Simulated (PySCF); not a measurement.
**A computed series [M(CH3)3(H2O)]−**

Computed with PySCF 2.14.0, PBE0, def2-SVP on the ligands, density fitting, scalar-relativistic core potentials, no spin-orbit coupling, vacuum. Each member is relaxed from one template within its symmetry. Distances are means of the shortest metal–ligand contacts, charges and spins Mulliken's; removal energies are rigid, with the ligand's formal charge and no counterpoise, so too large; for an anion taken off a cation in vacuum most of it is the attraction of opposite charges, and multiply charged cations can part far more cheaply with an electron moved from ligand to metal. lcecp potentials hold a fixed number of 4f electrons in the core, out of states, spins and gaps.

| metal | basis on the metal | point group | M–CH3 (Å) | M–H2O (Å) | charge on M (e) | removal of one CH3 (eV) | unstable modes (below −25 cm⁻¹) |
| --- | --- | --- | --- | --- | --- | --- | --- |
| Sm | lcecp-0-SVP with ECP52 | Cs | 2.743 | 2.492 | 0.63 | 4.07 | 2 (soft) |
| Dy | lcecp-0-SVP with ECP56 | Cs | 2.691 | 2.455 | 0.60 | 4.13 | 2 |

Question: What does the calculation give for Eu, lcecp-0-SVP with ECP53?

Answer: point group: Cs, M–CH3 (Å): 2.728, M–H2O (Å): 2.483, charge on M (e): 0.64, removal of one CH3 (eV): 4.08, unstable modes (below −25 cm⁻¹): 2.
```xyz
16

Eu    0.3281   -0.3281   -0.2243
C     1.2368    1.9177    1.0413
H     2.0159    2.3411    0.3665
H     0.7478    2.8094    1.4909
H     1.8087    1.4744    1.8899
C    -1.9177   -1.2368    1.0413
H    -2.3411   -2.0159    0.3665
H    -1.4744   -1.8087    1.8899
H    -2.8094   -0.7478    1.4909
C     1.8651   -1.8651   -1.8570
H     1.7230   -1.7230   -2.9521
H     2.9583   -1.7144   -1.7024
H     1.7144   -2.9583   -1.7024
O    -1.5083    1.5083   -0.1324
H    -0.7260    1.8345    0.3898
H    -1.8345    0.7260    0.3898
```

Members with unstable modes aren't minima as they stand: saddle points kept by symmetry or, where the modes are soft, flat surfaces and noise. One start shape was tried for each, so a minimum needn't be the lowest isomer. Oxidation states forced by the potential, rare, strongly oxidising or of another configuration in reality: [Dy(CH3)3(H2O)]−.

Run times: 12 timed runs behind this (inputs of 16 atoms) took 4.7 s to 14 min of wall time each (median 6.6 min), on 4 threads of Intel Xeon at 2.5 GHz (Skylake/Cascade Lake). The hosts were shared, so the times are rough.
